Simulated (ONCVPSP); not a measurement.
## Pseudopotential generation for iron: ONCV, PBE, scalar-relativistic.

ONCVPSP 4.0.1 input, shortened (lines: element, Z, core and valence counts, functional; n l f; lmax; l rc ep ncon nbas qcut; lloc lpopt rc5 dvloc0; l nproj debl; icmod fcfact rcfact), PBE, scalar-relativistic:

```
  Fe 26.00    3    4        4      upf
    1    0    2.00
    2    0    2.00
    2    1    6.00
    3    0    2.00
    3    1    6.00
    3    2    7.00
    4    0    1.00
    2
    0    1.15    0.00    5   10   13.40
    1    1.20    0.00    4    7   12.70
    2    1.15    0.00    4    7   14.10
    2    5    1.15    0.00
    0    3    0.30
    1    3    3.20
    2    0    2.10
    0    0.00    0.00
```

All-electron outer shells of the reference configuration (PBE, scalar-relativistic, ld1.x):

| shell | level (eV) | outermost node (bohr) | outermost maximum (bohr) |
| --- | --- | --- | --- |
| 2p | -693.47 | – | 0.18 |
| 3s | -89.48 | 0.33 | 0.70 |
| 3p | -55.64 | 0.30 | 0.72 |
| 4s | -4.25 | 1.01 | 2.53 |
| 3d | -3.81 | – | 0.73 |

Problem. Does the generator finish with these settings?

Solution. Yes, a potential is produced and its reference levels are reproduced.

Problem. Estimate the cutoffs (Ha) at which the residual kinetic energy of the hardest occupied pseudo-wave falls to 1 and 0.1 mHa per electron.

Solution. 73 Ha and 83 Ha.

Problem. What does a ghost test show?

Solution. No bound ghost flagged; GHOST(+) flags only above 600 eV.

Problem. Which valence shell sets the plane-wave cutoff?

Solution. 3d: 73 Ha for 1 mHa per electron, against 59 Ha for 3s.

Its largest configuration-test error is -6.2 meV (3s2 3p6 3d6 4s0). 1 of 4 tests not solved or not reliable.

Run time: the ONCVPSP run behind this took 3.2 s on one thread (processor not recorded).
